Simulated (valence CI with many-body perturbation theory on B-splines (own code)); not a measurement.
**E1 transitions of Cm⁸¹⁺**

Calculated by relativistic CI+MBPT: five valence electrons over a frozen Dirac-Fock core [Ne], a basis of 11 s, 11 p, 10 d, 8 f, 5 g, 2 h functions for each j, with the one-electron correlation potential Σ1, the two-electron term Σ2, the three-electron term Σ3, Breit, model QED; selected CI, second order for the rest, scaled by the run's own slope (own B-spline code, finite nucleus).

The last digits are not significant, and no measured levels were compared; by estimate large intervals hold to a few tenths of a per cent, small ones and those within an open d or f shell to about a per cent. Among the levels kept, up to 3400 cm⁻¹ of a level comes from second order outside the variational space, and about a tenth of that is noise between levels of different J, which matters for small intervals.

Lines 1 to 50 of 596 in falling wavelength, among levels below 29501 × 10³ cm⁻¹, chosen from the strongest by gf and those to the six lowest levels. Wavelengths and rates use the calculated energies. Electric multipoles are in the length gauge, E1 and E2 with the static RPA response of the core. Weak lines are less certain than strong ones. Lines between different terms over intervals too small for the method are left out, as are lines whose strength nearly cancels. The highest levels of a list are the least certain.

Levels are named by their leading jj configuration (3d3/2^4 stands for four electrons in 3d with j = 3/2), which in mixed levels can hold well under half, so a name can repeat and another be missing. Letters in brackets count levels of one name in rising energy.

```tsv
λ vac (nm)	Upper	Lower	A (s⁻¹)	S (a.u.) with core polarisation	S without
6.168	(3s 3p1/2 3p3/2 3d3/2^2) J=9/2	(3s^2 3p3/2 3d3/2^2) J=7/2	1.27e+10	1.47e-02	1.49e-02
5.568	(3s 3p1/2^2 3d3/2 3d5/2) J=9/2	(3s^2 3p1/2 3d3/2 3d5/2) J=7/2 [b]	2.34e+10	1.99e-02	2.02e-02
5.470	(3s 3p1/2^2 3p3/2 3d3/2) J=7/2	(3s^2 3p1/2 3p3/2 3d3/2) J=5/2 [b]	1.82e+10	1.18e-02	1.19e-02
5.249	(3s 3p1/2 3p3/2^2 3d3/2) J=9/2	(3s^2 3p3/2^2 3d3/2) J=7/2	2.66e+10	1.90e-02	1.93e-02
5.094	(3p1/2^2 3p3/2^2 3d3/2) J=7/2	(3s 3p1/2 3p3/2^2 3d3/2) J=5/2 [e]	1.83e+10	9.57e-03	9.69e-03
5.073	(3s 3p1/2 3p3/2 3d3/2^2) J=7/2 [b]	(3s^2 3p3/2 3d3/2^2) J=7/2	2.83e+10	1.46e-02	1.48e-02
4.890	(3s 3p1/2^2 3p3/2 3d5/2) J=9/2	(3s^2 3p1/2 3p3/2 3d5/2) J=9/2	2.49e+10	1.44e-02	1.45e-02
4.840	(3s 3p1/2^2 3p3/2^2) J=5/2	(3s^2 3p1/2 3p3/2^2) J=5/2	2.15e+10	7.22e-03	7.32e-03
4.795	(3s 3p1/2^2 3p3/2 3d5/2) J=7/2 [a]	(3s^2 3p1/2 3p3/2 3d5/2) J=5/2 [b]	2.47e+10	1.08e-02	1.09e-02
4.795	(3s 3p1/2 3p3/2^2 3d5/2) J=11/2	(3s^2 3p3/2^2 3d5/2) J=9/2	4.42e+10	2.89e-02	2.93e-02
4.724	(3s 3p1/2 3p3/2^2 3d5/2) J=9/2 [b]	(3s^2 3p3/2^2 3d5/2) J=7/2	4.38e+10	2.28e-02	2.31e-02
4.690	(3s 3p1/2 3p3/2^2 3d5/2) J=7/2 [e]	(3s^2 3p3/2^2 3d5/2) J=5/2 [b]	4.83e+10	1.97e-02	1.99e-02
4.682	(3s 3p1/2^2 3d5/2^2) J=9/2	(3s^2 3p1/2 3d5/2^2) J=9/2	3.78e+10	1.92e-02	1.94e-02
4.668	(3s^2 3p1/2 3p3/2 3d3/2) J=3/2 [a]	(3s^2 3p1/2 3p3/2^2) J=1/2	1.68e+08	3.37e-05	3.41e-05
4.637	(3s 3p1/2 3p3/2^3) J=5/2	(3s^2 3p3/2^3) J=3/2	4.09e+10	1.21e-02	1.22e-02
4.632	(3s 3p1/2^2 3d3/2^2) J=5/2	(3s 3p1/2^2 3p3/2 3d3/2) J=5/2 [b]	2.91e+10	8.58e-03	8.68e-03
4.597	(3s 3p1/2^2 3d5/2^2) J=9/2	(3s^2 3p1/2 3d5/2^2) J=7/2	7.22e+10	3.46e-02	3.50e-02
4.587	(3s 3p1/2^2 3p3/2 3d5/2) J=9/2	(3s^2 3p1/2 3p3/2 3d5/2) J=7/2 [a]	5.50e+10	2.62e-02	2.65e-02
4.586	(3p1/2^2 3p3/2^2 3d3/2) J=7/2	(3s 3p1/2 3p3/2^2 3d3/2) J=7/2 [c]	3.65e+10	1.39e-02	1.41e-02
4.574	(3s 3p1/2^2 3p3/2^2) J=5/2	(3s^2 3p1/2 3p3/2^2) J=3/2	3.73e+10	1.06e-02	1.07e-02
4.570	(3s 3p1/2^2 3p3/2 3d5/2) J=5/2	(3s^2 3p1/2 3p3/2 3d5/2) J=5/2 [a]	3.58e+10	1.01e-02	1.02e-02
4.557	(3s 3p1/2^2 3p3/2 3d3/2) J=7/2	(3s^2 3p1/2 3p3/2 3d3/2) J=7/2	3.57e+10	1.33e-02	1.35e-02
4.556	(3s 3p1/2^2 3p3/2 3d3/2) J=5/2 [a]	(3s^2 3p1/2 3p3/2 3d3/2) J=5/2 [a]	3.45e+10	9.66e-03	9.79e-03
4.555	(3s 3p1/2^2 3d5/2^2) J=5/2	(3s^2 3p1/2 3d5/2^2) J=5/2	5.11e+10	1.43e-02	1.45e-02
4.509	(3s 3p1/2^2 3d5/2^2) J=5/2	(3s^2 3p1/2 3d5/2^2) J=3/2	6.18e+10	1.68e-02	1.70e-02
4.507	(3s 3p1/2^2 3d3/2 3d5/2) J=7/2 [a]	(3s^2 3p1/2 3d3/2 3d5/2) J=7/2 [a]	4.73e+10	1.71e-02	1.73e-02
4.503	(3s 3p1/2^2 3p3/2^2) J=1/2	(3s^2 3p1/2 3p3/2^2) J=1/2	5.90e+10	5.32e-03	5.39e-03
4.491	(3s 3p1/2^2 3p3/2 3d5/2) J=5/2	(3s^2 3p1/2 3p3/2 3d5/2) J=3/2 [a]	5.09e+10	1.37e-02	1.38e-02
4.491	(3s 3p1/2 3p3/2^2 3d3/2) J=5/2 [c]	(3s^2 3p3/2^2 3d3/2) J=5/2	3.03e+10	8.13e-03	8.23e-03
4.455	(3p1/2^2 3p3/2^2 3d3/2) J=5/2	(3s 3p1/2 3p3/2^2 3d3/2) J=5/2 [c]	3.26e+10	8.54e-03	8.65e-03
4.435	(3s 3p1/2^2 3d3/2 3d5/2) J=7/2 [a]	(3s^2 3p1/2 3d3/2 3d5/2) J=5/2 [a]	4.14e+10	1.43e-02	1.44e-02
4.430	(3s 3p1/2^2 3d5/2^2) J=1/2	(3s^2 3p1/2 3d5/2^2) J=1/2	1.17e+11	1.00e-02	1.01e-02
4.407	(3s 3p1/2^2 3d3/2 3d5/2) J=9/2	(3s^2 3p1/2 3d3/2 3d5/2) J=9/2	4.73e+10	2.00e-02	2.02e-02
4.400	(3s 3p1/2 3p3/2^2 3d3/2) J=7/2 [c]	(3s^2 3p3/2^2 3d3/2) J=7/2	5.10e+10	1.72e-02	1.74e-02
4.400	(3s 3p1/2 3p3/2^2 3d5/2) J=7/2 [d]	(3s^2 3p3/2^2 3d5/2) J=5/2 [a]	3.74e+10	1.26e-02	1.27e-02
4.386	(3s 3p1/2^2 3p3/2 3d5/2) J=3/2 [b]	(3s^2 3p1/2 3p3/2 3d5/2) J=3/2 [b]	5.71e+10	9.52e-03	9.63e-03
4.336	(3s^2 3p1/2 3p3/2 3d3/2) J=1/2 [a]	(3s^2 3p1/2 3p3/2^2) J=1/2	2.54e+10	2.04e-03	2.06e-03
4.326	(3s 3p1/2^2 3p3/2 3d5/2) J=3/2 [a]	(3s^2 3p1/2 3p3/2 3d5/2) J=5/2 [a]	6.43e+10	1.03e-02	1.04e-02
4.309	(3s^2 3p1/2 3p3/2 3d3/2) J=3/2 [a]	(3s^2 3p1/2 3p3/2^2) J=5/2	4.18e+10	6.60e-03	6.69e-03
4.299	(3s^2 3p1/2 3p3/2 3d3/2) J=3/2 [b]	(3s^2 3p1/2 3p3/2^2) J=1/2	6.22e+09	9.76e-04	9.85e-04
4.297	(3s^2 3p1/2 3d3/2 3d5/2) J=5/2 [a]	(3s^2 3p1/2 3p3/2 3d5/2) J=7/2 [b]	3.84e+10	9.03e-03	9.14e-03
4.289	(3s 3p1/2 3p3/2^2 3d5/2) J=5/2 [e]	(3s^2 3p3/2^2 3d5/2) J=5/2 [a]	3.54e+10	8.28e-03	8.38e-03
4.284	(3s 3p1/2^2 3d5/2^2) J=3/2	(3s^2 3p1/2 3d5/2^2) J=5/2	9.36e+10	1.45e-02	1.47e-02
4.283	(3s 3p1/2^2 3d3/2^2) J=3/2	(3s^2 3p1/2 3d3/2^2) J=5/2	8.97e+10	1.39e-02	1.41e-02
4.266	(3s 3p1/2 3p3/2^2 3d5/2) J=3/2 [e]	(3s^2 3p3/2^2 3d5/2) J=5/2 [b]	4.98e+10	7.62e-03	7.72e-03
4.260	(3s 3p1/2 3p3/2^2 3d5/2) J=5/2 [f]	(3s^2 3p3/2^2 3d5/2) J=5/2 [b]	4.45e+10	1.02e-02	1.03e-02
4.244	(3s 3p1/2 3p3/2^2 3d5/2) J=7/2 [b]	(3s^2 3p3/2^2 3d5/2) J=7/2	4.01e+10	1.21e-02	1.23e-02
4.226	(3s 3p1/2^2 3d3/2 3d5/2) J=7/2 [b]	(3s^2 3p1/2 3d3/2 3d5/2) J=9/2	8.49e+10	2.53e-02	2.56e-02
4.215	(3s 3p1/2^2 3d5/2^2) J=7/2	(3s^2 3p1/2 3d5/2^2) J=9/2	9.10e+10	2.69e-02	2.72e-02
4.203	(3s 3p1/2 3p3/2^3) J=3/2 [b]	(3s^2 3p3/2^3) J=3/2	5.31e+10	7.78e-03	7.88e-03
```

Run time: the run behind this took 2.4 min (wall time) on one thread of Arm Neoverse V1. The host was shared with other jobs, which can slow a run.
